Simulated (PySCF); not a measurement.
Geometries of 2 isomers of C5H9FSe, from PySCF 2.14.0, PBE0-D3(BJ)/def2-SVP geometry optimisation, gas phase. One conformer each, no zero-point energy, no frequencies.

Question: Which is lower in electronic energy at this level?
A.
```xyz
16
angstrom
C     -2.334    0.305   -0.011
C     -1.078   -0.543   -0.095
C      0.093    0.055    0.644
F     -0.251    0.189    1.966
C      1.458   -0.629    0.505
C      2.352    0.568    0.159
Se     0.804    1.765   -0.091
H     -2.621    0.475    1.037
H     -2.174    1.289   -0.483
H     -3.177   -0.178   -0.526
H     -0.781   -0.698   -1.144
H     -1.257   -1.542    0.343
H      1.439   -1.376   -0.303
H      1.730   -1.144    1.439
H      2.991    0.912    0.983
H      2.955    0.455   -0.751
```
B.
```xyz
16
angstrom
C     -1.007    1.654    0.852
C     -1.005    0.591    0.044
C     -0.258   -0.667    0.309
C     -1.091   -1.917    0.101
F     -2.174   -1.901    0.941
Se     1.286   -0.801   -0.924
C      2.277    0.691   -0.187
H     -0.469    1.642    1.805
H     -1.555    2.564    0.597
H     -1.555    0.626   -0.905
H      0.151   -0.671    1.332
H     -0.489   -2.817    0.309
H     -1.455   -1.969   -0.941
H      2.652    0.456    0.818
H      1.635    1.583   -0.157
H      3.125    0.874   -0.860
```

Answer: A. That is `CC[C@@]1(F)CC[Se]1`, 16.0 kcal/mol below the other.

```
            SMILES                             atoms numbered as above       E (Eh)  relative (kcal/mol)  relative (kJ/mol)  dipole (D)
CC[C@@]1(F)CC[Se]1  [CH3:1][CH2:2][C@@:3]1([F:4])[CH2:5][CH2:6][Se:7]1  -2696.21894                  0.0                0.0        2.13
C=C[C@@H](CF)[Se]C   [CH2:1]=[CH:2][C@@H:3]([CH2:4][F:5])[Se:6][CH3:7]  -2696.19351                 16.0               66.8        1.64
```

As drawn, the lower has a four-membered ring, which the higher lacks; the higher has a C=C bond outside aromatic rings, which the lower lacks.

Time and hardware: of two timed runs behind this (PBE0-D3(BJ)/def2-SVP geometry optimisation; inputs of 16 atoms), the shorter needed 95 s of wall time and the longer 3.9 min, on one thread (processor not recorded).
